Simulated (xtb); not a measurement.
The aim was a calculation of cyclooctane (C8H16), singlet, at a GFN2-xTB geometry, atoms displaced at random by about 0.06 Å a coordinate with GFN2-xTB run with xtb 6.7.1.

The xtb input:
```
$ xtb mol.xyz --gfn 2 --chrg 0 --uhf 0 --ohess --alpb aceone --json

# file mol.xyz
24

C     -0.36374021    -1.69636388    -0.66027822
C      0.90810299    -1.46047162     0.15039541
C      1.80332596    -0.20815646    -0.13411960
C      1.36472558     1.02387840     0.55907882
C      0.32870371     1.88486378     0.03128952
C     -0.97004258     1.22803331    -0.52703017
C     -1.52992313     0.19978634     0.53311738
C     -1.62952938    -1.17383254     0.15203105
H     -0.53707035    -2.78353068    -0.73976787
H     -0.20411227    -1.16589774    -1.58512543
H      1.59924633    -2.32858903    -0.02068847
H      0.77246424    -1.48048748     1.32036841
H      2.78789849    -0.46172967     0.05003861
H      1.68889749    -0.02020186    -1.31328984
H      2.25773150     1.67539201     0.72061611
H      1.07019279     0.71265834     1.60876327
H      0.70808571     2.34527593    -0.85968792
H      0.12838332     2.72365895     0.67902910
H     -1.60993748     2.08327308    -0.72675311
H     -0.78028133     0.72800493    -1.45120906
H     -0.91980429     0.39423186     1.51356378
H     -2.61580458     0.65220989     0.81874370
H     -2.41335728    -1.19219490    -0.61667930
H     -1.84385036    -1.88962798     0.89734329
```

Output, abridged:

```
   ID    Z sym.   atoms
    1    6 C      1-8
    2    1 H      9-24

           -------------------------------------------------
          |                Calculation Setup                |
           -------------------------------------------------

########################################################################
[ERROR] Program stopped due to fatal error
-2- Could not setup defaults
-1- solv_model_loadInternalParam: solvent: 'aceone' is not parametrized
########################################################################
```

### Question
Why isn't this the intended calculation, and what should change?

### Answer
The solvent name is misspelt. The program stops before any SCF cycle: `-1- solv_model_loadInternalParam: solvent: 'aceone' is not parametrized`. Mend: a solvent from the ALPB list, or none as in the mended run.
```diff
-$ xtb mol.xyz --gfn 2 --chrg 0 --uhf 0 --ohess --alpb aceone --json
+$ xtb mol.xyz --gfn 2 --chrg 0 --uhf 0 --ohess --json
```
The mended run converges to -25.29578 Eh.
